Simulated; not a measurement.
Input (CCSD(T)/aug-cc-pVDZ):

Input:
```yaml
crystal:
  periodic: [false, false, false]
  atoms:
    - {symbol: B, position_ang: [-0.78702165, -0.07364242, -0.22743034]}
    - {symbol: N, position_ang: [0.62685766, -0.01379380, 0.05455992]}
    - {symbol: H, position_ang: [-1.46393857, -0.58590109, 0.67348775]}
    - {symbol: H, position_ang: [-1.34791632, 1.02958718, -0.25110516]}
    - {symbol: H, position_ang: [1.02167315, 0.43014852, 0.87977821]}
    - {symbol: H, position_ang: [1.33728634, -0.40906593, -0.54692852]}
basis:
  gaussian:
    orbitals: aug-cc-pVDZ
magnetization: {spin_polarized: true, initial_magnetization: 2}
correlation: {method: ccsd_t, electrons: outside_noble_gas}
output: {forces: true}
```

End of the output:

```
integrals: 0.12 GiB planned
792 factors; integrals over basis functions are off by at most 6.8e-4 eV
mean field: 0.17 GiB planned
mean field evaluation 1: about -2211.1149 eV, gradient 2.0e1 eV
mean field evaluation 2: about -2211.1147 eV, gradient 2.0e1 eV
mean field evaluation 4: about -2213.4820 eV, gradient 2.5e0 eV
mean field evaluation 8: about -2213.6828 eV, gradient 3.5e-1 eV
mean field evaluation 16: about -2212.9465 eV, gradient 1.1e1 eV
mean field evaluation 32: about -2210.9315 eV, gradient 1.6e-1 eV
mean field evaluation 64: about -2210.9307 eV, gradient 1.6e-3 eV
mean field -2213.69390553 eV, -81.3517505327 hartree, gradient 3.3e-6 eV, S^2 2.022170; 1 other end points of the search recorded, 0 dependent functions left out
determinant -2213.69390553 eV, -81.3517505327 hartree, with singles and doubles -2221.69832220 eV, -81.6459074197 hartree
determinant -2210.93072057 eV, -81.2502053581 hartree, with singles and doubles -2218.47457185 eV, -81.5274367794 hartree
2 core orbitals not correlated
reference -2213.69390553 eV, -81.3517505327 hartree; 7, 5 occupied and 73, 75 virtual orbitals, 792 factors
densities: 0.68 GiB planned
second order -6.96374146 eV of doubles, -0.00000000 eV of singles
coupled cluster: 0.46 GiB planned
cycle   1  -7.97918489 eV  change   -3.3e-1 eV  update   2.5e-2
cycle   2  -7.99757718 eV  change   -1.8e-2 eV  update   8.2e-3
cycle   3  -8.00412973 eV  change   -6.6e-3 eV  update   3.9e-3
cycle   4  -8.00732285 eV  change   -3.2e-3 eV  update   2.1e-3
cycle   5  -8.01006606 eV  change   -2.7e-3 eV  update   1.2e-3
cycle   6  -8.01142296 eV  change   -1.4e-3 eV  update   5.5e-4
cycle   7  -8.01177647 eV  change   -3.5e-4 eV  update   1.8e-4
cycle   8  -8.01182974 eV  change   -5.3e-5 eV  update   6.3e-5
cycle   9  -8.01182457 eV  change    5.2e-6 eV  update   2.1e-5
cycle  10  -8.01181917 eV  change    5.4e-6 eV  update   7.7e-6
cycle  11  -8.01182115 eV  change   -2.0e-6 eV  update   3.0e-6
cycle  12  -8.01182116 eV  change   -8.5e-9 eV  update   1.2e-6
cycle  13  -8.01182113 eV  change    2.5e-8 eV  update   4.3e-7
perturbative correction -0.25547154 eV, -0.0093884058 hartree
the calculation of the forces begins
Total energy: -2221.96119820 eV, -81.6555679345 hartree
Atom 0 at    -0.787022    -0.073642    -0.227430 Å, force    -0.368137    -0.250510    -0.483897 eV/Å
Atom 1 at     0.626858    -0.013794     0.054560 Å, force     0.287086     0.045543     0.115599 eV/Å
Atom 2 at    -1.463939    -0.585901     0.673488 Å, force    -0.143152    -0.132862     0.287796 eV/Å
Atom 3 at    -1.347916     1.029587    -0.251105 Å, force    -0.109972     0.329137     0.023380 eV/Å
Atom 4 at     1.021673     0.430149     0.879778 Å, force     0.096243     0.159429     0.290638 eV/Å
Atom 5 at     1.337286    -0.409066    -0.546929 Å, force     0.237933    -0.150736    -0.233515 eV/Å
Dipole moment:     0.634963     0.094034     0.243978 e Å
```
